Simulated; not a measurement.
Reactions of C₅H₇N (`C#CC(N)C=C`).

Isolated molecules relaxed with PBE0-D4/def2-TZVP; ΔE leaves out vibrations. CBS: MP2 limit from def2 TZ/QZ plus the TZ coupled-cluster correction, frozen cores. This one scheme is used for every species, atoms too. DFT in def2-TZVPP. No spin–orbit coupling; open shells (•) take unrestricted orbitals. Spin–orbit coupling would lower the free atoms: a little for C. Bonds to Se are less sure, by a few kJ/mol each and by 10 to 20 or more in all where they break to atoms, as the def2 sets lack core-valence functions. Scalar relativity is left out up to krypton. One conformer a species, not always the lowest.

```json
{"reaction": "`C#CC(N)C=C` + H₂ → `C=CCN` + `C#C`", "r2SCAN-D4 (kJ/mol)": "-31", "PBE-D4 (kJ/mol)": "-27"}
{"reaction": "`C#CC(N)C=C` + `COC(=O)O` → `C#COC(=O)OC` + `C=CCN`", "r2SCAN-D4 (kJ/mol)": "102", "PBE-D4 (kJ/mol)": "97"}
{"reaction": "`C#CC(N)C=C` + `N=CO` → `C#C/N=C/O` + `C=CCN`", "r2SCAN-D4 (kJ/mol)": "16", "PBE-D4 (kJ/mol)": "12"}
{"reaction": "`C#CC(N)C=C` + H₂Se → `C=CC(N)[SeH]` + `C#C`", "r2SCAN-D4 (kJ/mol)": "14", "PBE-D4 (kJ/mol)": "13"}
{"reaction": "`C#CC(N)C=C` → 5 C• + 7 H• + N•", "r2SCAN-D4 (kJ/mol)": "5484", "PBE-D4 (kJ/mol)": "5661"}
{"reaction": "`C#CC(N)C=C` → `Cn1cccc1`", "r2SCAN-D4 (kJ/mol)": "-246", "PBE-D4 (kJ/mol)": "-247"}
```

(1) Give the CCSD(T)/CBS values in the same order. (Best estimate.)

Largest T1 diagnostic: 0.015, for `C#C/N=C/O`.

## Answers

(1) The program gave: -35, 112, 35, 11, 5476, -210 kJ/mol.

Wall times of runs on species here (2 to 13 atoms): PBE-D4/def2-TZVPP single point (11 runs), 0.1 to 3 s each; r2SCAN-D4/def2-TZVPP single point (11 runs), 0.2 to 5.5 s each; PBE0-D4/def2-TZVP relaxation (11 runs), 0.15 to 41 s each; CCSD(T)/def2-TZVPP single point (11 runs), 0.1 s to 4.8 min each. They ran on 2 to 4 threads of various AMD EPYC, Arm Neoverse and Intel Xeon processors (where recorded). Some hosts were shared with other jobs. The program was a development build.
